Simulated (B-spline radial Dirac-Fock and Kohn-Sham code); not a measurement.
K-line shifts caused by a second vacancy in Cf⁵⁺

System: Cf⁵⁺ in the configuration [Rn] 5f7.

The computed values come from a radial B-spline solver: ΔSCF Dirac-Fock with Breit, self-energy and vacuum polarisation, finite nucleus, configuration average. Each two-hole energy is an average over J within one jj subconfiguration, not an observable level; in light atoms, where LS coupling holds, the j-resolved values are not observed lines, and for a K spectator the Kα1 hypersatellite is nearly forbidden. No correlation.

Lines without a spectator: Kα2 (K-L2) 109826.5 eV, Kα1 (K-L3) 115028.4 eV, Kβ3 (K-M2) 128578.8 eV, Kβ1 (K-M3) 129806.9 eV. Shifts in eV with one spectator hole (a dash: not computed, or left out as unreliable):

```csv
spectator hole,Kα2,Kα1,Kβ3,Kβ1
K (1s),+1576.1,+1807.1,+2076.2,+2132.3
L2 (2p1/2),+231.6,+346.7,–,+576.6
L3 (2p3/2),+115.7,+148.9,+330.4,–
M2 (3p1/2),–,+61.2,+99.4,+119.9
M3 (3p3/2),+20.36,–,+63.9,+68.7
M4 (3d3/2),+5.37,+3.73,–,–
M5 (3d5/2),-1.17,+5.22,–,–
```
